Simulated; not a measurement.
Consider the ligand exchange at the Si–Se bond: `CC[Se][SiH2]C` + `PS` → `C[SiH2]SP` + `CC[SeH]`.

Program: an electronic-structure code. Geometries: PBE0-D4/def2-TZVP. ΔE: electronic, gas phase. CCSD(T)/CBS adds triple-zeta CCSD(T) − MP2 to the extrapolated MP2 energy (def2 sets, frozen cores). This one scheme is used for every species. DFT in def2-TZVPP. B3LYP here is the variant with VWN-RPA as its local correlation; programs differ in this. For Se outer-core shells are correlated without core-valence functions, which leaves a few kJ/mol of doubt a bond. Scalar relativity is left out up to krypton. One conformer a species, not always the lowest.

```
             level  ΔE (kcal/mol)  difference from CCSD(T)/CBS
         r2SCAN-D4           -0.2                         -0.4
          B3LYP-D4           -0.1                         -0.3
           ωB97M-V           -0.4                         -0.6
              PBE0           -0.2                         -0.4
             B3LYP           -0.2                         -0.4
SCS-MP2/def2-TZVPP           -0.2                         -0.4
   CCSD/def2-TZVPP            0.0                         -0.2
CCSD(T)/def2-TZVPP           -0.1                         -0.3
     HF/def2-QZVPP           -0.2                         -0.4
      HF/CBS(def2)           -0.2                         -0.4
       CCSD(T)/CBS            0.2                            0
```

Largest T1 diagnostic among the species: 0.012.

CCSD(T)/CBS has its own doubt, a few kJ/mol and more with outer-core shells, so smaller differences from it don't rank the levels.

Wall times of runs on species here (5 to 15 atoms): PBE0-D4/def2-TZVPP single point (4 runs), 1.1 to 8.5 s each on 2 to 4 threads, plus one NVIDIA H100 GPU for one of the runs; PBE0-D4/def2-TZVP vibrational analysis (3 runs), 20 s to 2.3 min each on 2 to 4 threads. They ran on various AMD EPYC and Arm Neoverse processors (where recorded). Some hosts and some GPUs were shared, so the times are rough. The program was a development build.
